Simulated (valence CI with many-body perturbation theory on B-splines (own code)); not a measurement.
Energy levels of Po II

Method: relativistic CI+MBPT: five valence electrons over a frozen Dirac-Fock core [Xe] 4f14 5d10, a basis of 11 s, 11 p, 10 d, 8 f, 5 g, 2 h functions for each j, with the one-electron correlation potential Σ1, the two-electron term Σ2, the three-electron term Σ3, Breit, model QED; selected CI, second order for the rest, scaled by the run's own slope (own B-spline code, finite nucleus).

Mean errors against measured p-block spectra of neutral and singly charged atoms are about 60 cm⁻¹ for light ones, 150 cm⁻¹ for heavy ones and 200 to 350 for 6p and 7p shells, the worst levels three or four times that. Among the levels kept, up to 2300 cm⁻¹ of a level comes from second order outside the variational space, and about a tenth of that is noise between levels of different J, which matters for small intervals.

Levels 46 to 84 of 84, with energies above the lowest level, (6s^2 6p1/2^2 6p3/2) J=3/2. "Leading %" is the weight of the configuration and term that name the level; weights of strongly mixed levels are sums over their largest components and can fall short. In the jj column 3d3/2^4 stands for four electrons in 3d with j = 3/2. Lifetimes count E1, E2, E3, M1 and M2 decay at the calculated energies, and are blank where another channel may lead or the interval is too uncertain; long ones can be off by a factor of two.

| No. | Configuration | Term | J | E (cm⁻¹) | Leading % | Leading jj | Lifetime |
| --- | --- | --- | --- | --- | --- | --- | --- |
| 46 | 6s²6p²7p | ²P° | 3/2 | 105816 | 53 | 6s^2 6p1/2 6p3/2 7p3/2 (87 %) | 6.99 ns |
| 47 | 6s²6p²7p | ²D° | 5/2 | 106832 | 53 | 6s^2 6p1/2 6p3/2 7p3/2 (90 %) | 6.88 ns |
| 48 | 6s²6p²7s | ⁴P | 5/2 | 107785 | 44 | 6s^2 6p3/2^2 7s (84 %) | 1.66 ns |
| 49 | 6s6p⁴ | ⁴P | 3/2 | 107806 | 26 | 6s^2 6p3/2^2 7s (33 %) | 348 ps |
| 50 | 6s²6p²7p | ²P° | 1/2 | 108322 | 72 | 6s^2 6p1/2 6p3/2 7p3/2 (86 %) | 9.72 ns |
| 51 | 6s²6p²9s | ⁴P | 1/2 | 108843 | 48 | 6s^2 6p1/2^2 9s (85 %) | 6.01 ns |
| 52 | 6s²6p²7s | ²D | 3/2 | 110398 | 23 | 6s^2 6p3/2^2 7s (46 %) | 633 ps |
| 53 | 6s6p⁴ | ⁴P | 1/2 | 110446 | 39 | 6s 6p1/2^2 6p3/2^2 (32 %) | 251 ps |
| 54 | 6s²6p²6f | ⁴G° | 5/2 | 111329 | 33 | 6s^2 6p1/2^2 6f5/2 (91 %) | 7.51 ns |
| 55 | 6s²6p²8d | ⁴F | 3/2 | 111432 | 30 | 6s^2 6p1/2^2 8d3/2 (75 %) | 1.52 ns |
| 56 | 6s²6p²6f | ²F° | 7/2 | 111466 | 25 | 6s^2 6p1/2^2 6f7/2 (92 %) | 8.84 ns |
| 57 | 5g6s²6p² | ²G | 9/2 | 111821 | 25 | 5g9/2 6s^2 6p1/2^2 (93 %) | 15.1 ns |
| 58 | 6s²6p²8d | ²D | 5/2 | 111826 | 23 | 6s^2 6p1/2^2 8d5/2 (89 %) | 1.81 ns |
| 59 | 5g6s²6p² | ⁴H | 7/2 | 111852 | 31 | 5g7/2 6s^2 6p1/2^2 (93 %) | 14.8 ns |
| 60 | 6s²6p²9p | ⁴D° | 1/2 | 111867 | 42 | 6s^2 6p1/2^2 9p1/2 (91 %) | 109 ns |
| 61 | 6s²6p²9p | ²P° | 3/2 | 112737 | 23 | 6s^2 6p1/2^2 9p3/2 (92 %) | 47.8 ns |
| 62 | 6s6p⁴ | ²D | 3/2 | 114311 | 28 | 6s^2 6p3/2^2 6d3/2 (45 %) | 1.10 ns |
| 63 | 6s²6p²8s | ⁴P | 3/2 | 114850 | 75 | 6s^2 6p1/2 6p3/2 8s (89 %) | 2.53 ns |
| 64 | 6s²6p²8s | ²P | 1/2 | 115289 | 57 | 6s^2 6p1/2 6p3/2 8s (84 %) | 2.18 ns |
| 65 | 6s²6p²10s | ⁴P | 1/2 | 115847 | 47 | 6s^2 6p1/2^2 10s (86 %) | 3.80 ns |
| 66 | 6s6p⁴ | ²D | 5/2 | 115908 | 22 | 6s^2 6p3/2^2 6d3/2 (37 %) | 1.51 ns |
| 67 | 6s²6p²7f | ⁴G° | 5/2 | 116725 | 33 | 6s^2 6p1/2^2 7f5/2 (91 %) | 16.4 ns |
| 68 | 6s²6p²7f | ²F° | 7/2 | 116782 | 25 | 6s^2 6p1/2^2 7f7/2 (91 %) | 18.9 ns |
| 69 | 6s²6p²9d | ⁴F | 3/2 | 117092 | 35 | 6s^2 6p1/2^2 9d3/2 (90 %) | 9.51 ns |
| 70 | 6s²6p²9d | ²D | 5/2 | 117327 | 23 | 6s^2 6p1/2^2 9d5/2 (90 %) | 6.39 ns |
| 71 | 6s²6p²6h | ²H° | 11/2 | 117345 | 26 | 6s^2 6p1/2^2 6h11/2 (93 %) | 37.2 ns |
| 72 | 6s²6p²6h | ⁴I° | 9/2 | 117347 | 30 | 6s^2 6p1/2^2 6h9/2 (93 %) | 37.7 ns |
| 73 | 6s²6p²6g | ²G | 9/2 | 117401 | 26 | 6s^2 6p1/2^2 6g9/2 (93 %) | 28.9 ns |
| 74 | 6s²6p²6g | ⁴H | 7/2 | 117419 | 31 | 6s^2 6p1/2^2 6g7/2 (93 %) | 28.5 ns |
| 75 | 6s²6p²10p | ⁴D° | 1/2 | 117421 | 42 | 6s^2 6p1/2^2 10p1/2 (92 %) | 180 ns |
| 76 | 6s²6p²6d | ²F | 7/2 | 117739 | 44 | 6s^2 6p3/2^2 6d5/2 (88 %) | 7.69 ns |
| 77 | 6s²6p²10p | ²P° | 3/2 | 117934 | 23 | 6s^2 6p1/2^2 10p3/2 (92 %) | 85.1 ns |
| 78 | 6s²6p²7s | ²S | 1/2 | 117957 | 39 | 6s^2 6p3/2^2 7s (47 %) | 585 ps |
| 79 | 6s²6p²6d | ²G | 9/2 | 118935 | 51 | 6s^2 6p3/2^2 6d5/2 (87 %) | 749 ns |
| 80 | 6s²6p²8s | ²D | 3/2 | 119038 | 29 | 6s^2 6p1/2 6p3/2 8s (55 %) | 2.92 ns |
| 81 | 6s²6p²8s | ²D | 5/2 | 119055 | 42 | 6s^2 6p1/2 6p3/2 8s (79 %) | 2.66 ns |
| 82 | 6s²6p²6d | ²P | 1/2 | 119329 | 26 | 6s^2 6p3/2^2 6d3/2 (37 %) | 637 ps |
| 83 | 6s²6p²11s | ⁴P | 1/2 | 119773 | 49 | 6s^2 6p1/2^2 11s (90 %) | 6.81 ns |
| 84 | 6s²6p²7d | ⁴F | 7/2 | 119842 | 39 | 6s^2 6p1/2 6p3/2 7d5/2 (68 %) | 3.60 ns |

Where two levels of one J and parity lie close, their mixing, g and order are uncertain.

The run behind this took 8.1 min of wall time on one thread of Intel Xeon at 2.3 GHz. The host was shared with other jobs, which can slow a run.
